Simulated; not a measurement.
Reaction (ligand exchange at a Ga–C bond): `O[CH2][GaH][OH]` + H₂S → `[OH][GaH][SH]` + CH₃OH

Computed with an electronic-structure code on PBE0-D4/def2-TZVP structures; ΔE is electronic, products minus reactants. CCSD(T)/CBS adds triple-zeta CCSD(T) − MP2 to the extrapolated MP2 energy (def2 sets, frozen cores). This one scheme is used for every species. DFT in def2-TZVPP. For Ga outer-core shells are correlated without core-valence functions, which leaves a few kJ/mol of doubt a bond. Scalar relativity is left out up to krypton. Each species was taken in one conformer, which may not be the lowest.

```json
{"level": "PBE-D4", "ΔE (kcal/mol)": "-27.9"}
{"level": "PBE0-D4", "ΔE (kcal/mol)": "-29.6"}
{"level": "PBE0", "ΔE (kcal/mol)": "-29.8"}
{"level": "MP2/def2-TZVPP", "ΔE (kcal/mol)": "-30.0"}
{"level": "SCS-MP2/def2-TZVPP", "ΔE (kcal/mol)": "-29.9"}
{"level": "MP2/def2-QZVPP", "ΔE (kcal/mol)": "-29.9"}
{"level": "HF/CBS(def2)", "ΔE (kcal/mol)": "-33.6"}
{"level": "MP2/CBS(def2)", "ΔE (kcal/mol)": "-29.9"}
```

What does CCSD(T)/CBS give? (An estimate is asked.)

Computed: -29.0 kcal/mol. The listed levels differ from it by 1.1, -0.6, -0.8, -1.0, -0.9, -0.9, -4.6, -0.9 kcal/mol.

Largest T1 diagnostic among the species: 0.014.

At CCSD(T), def2-SVP lies −1.0 kcal/mol from the extrapolated value and def2-TZVPP −0.0 kcal/mol. In def2-TZVPP, CCSD(T) changes the Hartree–Fock value by +4.8 kcal/mol (the triples alone add +0.3 kcal/mol) and MP2 changes it by +3.8 kcal/mol.

CCSD(T)/CBS has its own doubt, a few kJ/mol and more with outer-core shells, so smaller differences from it don't rank the levels.

Wall times of runs on species here (3 to 9 atoms): CCSD(T)/def2-SVP single point (4 runs), 0.15 to 4.1 s each on 2 to 4 threads; PBE-D4/def2-TZVPP single point (4 runs), 0.2 to 1.8 s each on 2 to 4 threads; CCSD(T)/def2-TZVPP single point (4 runs), 0.3 to 85 s each on 2 to 4 threads; CCSD(T)/def2-QZVPP single point (2 runs), 8 to 87 s each on 2 threads. The processor was Arm Neoverse V2 (where recorded). Some hosts were shared with other jobs. The program was a development build.
